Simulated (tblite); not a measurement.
Species: C₇H₁₈N₂Si.
Numbering: `[CH3:1][N:2]([CH3:3])[SiH2:4][N:5]([CH3:6])[CH2:7][CH:8]1[CH2:9][CH2:10]1` (hydrogens: H11, H12, H13 on C1; H14, H15, H16 on C3; H17, H18 on Si4; H19, H20, H21 on C6; H22, H23 on C7; H24 on C8; H25, H26 on C9; H27, H28 on C10)

Geometry (GFN2-xTB, Å), atoms numbered from 1 in this order:
```xyz
28
C7H18N2Si angstrom
C      3.047    0.065    0.919
N      2.501   -0.058   -0.410
C      3.530   -0.164   -1.407
Si     0.957    0.589   -0.804
N     -0.106    0.059    0.440
C     -0.161   -1.334    0.817
C     -1.342    0.763    0.676
C     -2.446    0.392   -0.292
C     -3.463   -0.650    0.062
C     -3.861    0.793   -0.001
H      3.706    0.939    1.004
H      3.634   -0.825    1.167
H      2.239    0.168    1.637
H      3.081   -0.292   -2.388
H      4.165    0.732   -1.432
H      4.170   -1.026   -1.195
H      0.698    0.086   -2.162
H      0.834    2.055   -0.787
H     -0.414   -1.419    1.879
H     -0.911   -1.888    0.242
H      0.810   -1.789    0.648
H     -1.138    1.834    0.587
H     -1.674    0.563    1.703
H     -2.117    0.436   -1.324
H     -3.813   -1.317   -0.712
H     -3.402   -1.112    1.036
H     -4.485    1.122   -0.818
H     -4.058    1.305    0.929
```

Level: GFN2-xTB in tblite, geometry and Hessian alike; calculated harmonic values, unscaled, isolated species. Errors from tens to a few hundred cm⁻¹ against measured bands are possible. Modes of hydrogen on silicon can be 10 to 20 % off. One conformer, not necessarily the lowest.

Harmonic wavenumbers (cm⁻¹): 40.3, 50.6, 60.8, 74.5, 125.6, 140.1, 168.5, 207.2, 220.1, 242.3, 273.3, 284.0, 289.9, 350.3, 386.0, 423.4, 487.1, 534.7, 632.1, 682.2, 718.3, 798.0, 808.0, 809.6, 836.0, 877.5, 921.5, 1001.1, 1030.4, 1040.1, 1047.5, 1057.0, 1069.5, 1078.6, 1092.6, 1105.2, 1110.4, 1127.6, 1130.1, 1158.0, 1191.4, 1210.5, 1217.8, 1248.2, 1309.5, 1311.6, 1333.0, 1391.9, 1412.6, 1414.8, 1426.5, 1440.4, 1471.9, 1478.5, 1487.3, 1491.7, 1494.0, 1504.0, 1508.7, 1513.5, 2160.0, 2200.9, 2877.4, 2882.5, 2899.7, 2913.1, 2930.9, 2939.9, 2941.8, 2953.3, 3042.2, 3042.5, 3044.7, 3047.4, 3083.5, 3084.8, 3087.9, 3105.5.

A = 2934, B = 499.3, C = 476.5 MHz; mass 158.124 u (most abundant isotopes); point group C1, symmetry number 1.

Task: Zero-point energy?

Result: Half the sum of the wavenumbers: 52793 cm⁻¹ = 631.55 kJ/mol.

Task: What is S at 200 K and 1 bar for an ideal gas of classical rigid rotors and harmonic oscillators?

Result: Translation 163.70, rotation 122.68, vibration 127.19: S = 413.6 J/(mol K).

Task: And Cp and H(200 K) − H(0)?

Result: Cp = 159.28 J/(mol K), of which vibrations give 126.02 (their classical limit is 78 R = 648.5); H(200 K) − H(0) = 20.11 kJ/mol without the zero-point energy, 13.46 from vibrations.

Task: Blend soft modes into free rotors: weight 1/[1 + (100 cm⁻¹/ν̃)⁴] for the oscillator and the rest for a rotor with moment μB/(μ + B), μ = h/(8π²ν), B = 10⁻⁴⁴ kg m². What vibrational entropy results?

Result: 115.64 J/(mol K) in place of 127.19, which changes −T·S at 200 K by +2.31 kJ/mol.

Task: What must be added to the electronic energy to get the Gibbs energy at 200 K and 1 bar?

Result: ZPE + [H(200 K) − H(0)] − T·S = 631.55 + 20.11 − 82.71 = 568.95 kJ/mol.

Hindered rotation and anharmonicity are outside this model. Other conformers, if any are populated, would add a mixing term that is left out. The structure is chiral; the term R ln 2 for an equal mix with its mirror image is left out.

The run took 1.7 s of wall time on one thread of an Arm Neoverse V1, no GPU, shared host. This covers the Hessian and the dipole derivatives.
